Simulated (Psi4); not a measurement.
C2H9InN (SMILES [CH3][In+]([CH3])<-[NH3]), charge +1, singlet, at a GFN2-xTB geometry (such geometries of metal compounds can be far from the true shape) (all electrons, no relativity). Base run: B3LYP/STO-3G in Psi4.

Geometry (Å):
```xyz
13

In     0.0103     0.2581     0.0699
C      1.7380     0.8469    -1.2604
H      2.6174     0.3102    -0.9091
H      1.8824     1.9229    -1.1858
H      1.4769     0.5559    -2.2763
C     -1.6972     0.2300     1.5482
H     -2.5664    -0.1717     1.0303
H     -1.8789     1.2479     1.8877
H     -1.4004    -0.4103     2.3770
N     -0.0833    -2.1443    -0.5770
H     -0.7463    -2.3144    -1.3321
H     -0.3688    -2.7436     0.1965
H      0.8177    -2.4940    -0.9008
```
Charge +1, spin multiplicity 1.
All else is at Psi4's defaults, with exact integrals.
Base energy -5819.43488 Eh.

Each row names what was changed in the base input (with any setting that the change needs).

```csv
change,ΔE vs base (kcal/mol),<S^2>,SCF cycles
base,0.000,0.000,8
charge = 1; multiplicity = 3,123.7,2.006,12
charge = 1; multiplicity = 5,240.8,6.003,11
charge = 2; multiplicity = 4,___,___,11
reference = unrestricted,0.000,0.000,8
charge = 2; multiplicity = 2,294.8,0.770,11
charge = 0; multiplicity = 2,-25.23,0.757,9
charge = 3; multiplicity = 1,___,0.000,27
```

**Question.** Complete the blanks.

**Answer.** 
- charge = 2; multiplicity = 4, ΔE vs base (kcal/mol): 416.5
- charge = 2; multiplicity = 4, <S^2>: 3.756
- charge = 3; multiplicity = 1, ΔE vs base (kcal/mol): 768.9

Open shells are given as the SCF converged; they aren't shown to be the lowest states, and a large step between rows can be another state.

All states are at the same geometry, so the differences are vertical. Another spin state of an ion may lie lower. Anions depend strongly on diffuse functions, and one that lies above the neutral species isn't bound at this level. A row whose <S^2> is well above S(S+1) is a mixture of spin states.
